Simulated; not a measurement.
An input meant for Cu(NH3)(CN) (CH₃CuN₂) (charge 0, singlet).

```yaml
crystal:
  periodic: [false, false, false]
  atoms:
    - {symbol: Cu, position_ang: [0.001357, 0.005718, -0.586556]}
    - {symbol: N, position_ang: [-0.002648, -0.013875, 1.352358]}
    - {symbol: H, position_ang: [-0.188909, 0.911042, 1.750135]}
    - {symbol: H, position_ang: [0.893835, -0.321696, 1.739802]}
    - {symbol: H, position_ang: [-0.715221, -0.642868, 1.733231]}
    - {symbol: D, position_ang: [0.004798, 0.024614, -2.409092]}
    - {symbol: N, position_ang: [0.006798, 0.037054, -3.579868]}
basis:
  gaussian: {orbitals: def2-SVP}
hamiltonian: {xc: {name: PBE0-DH}}
output: {forces: true}
```

```sh
$ dft run in.yaml --threads 4 --pin off --events-out ev --progress --plain --max-ram 3916MiB
```

Shortened log:

```
Error: YAML parse error: error: line 9 column 16: `D` is not an element symbol (H … Og, case-exact)
 7 |     - {symbol: H, position_ang: [0.893835, -0.321696, 1.739802]}
 8 |     - {symbol: H, position_ang: [-0.715221, -0.642868, 1.733231]}
 9 |     - {symbol: D, position_ang: [0.004798, 0.024614, -2.409092]}
10 |     - {symbol: N, position_ang: [0.006798, 0.037054, -3.579868]}
11 | basis:
```

In this input an element symbol is wrong. The program refused the input.

Time and hardware: the calculation behind this (7 atoms in its input) lasted 0.05 s of wall time on 4 threads of Arm Neoverse V2. The host was shared, so the time is rough. The program was a development build.
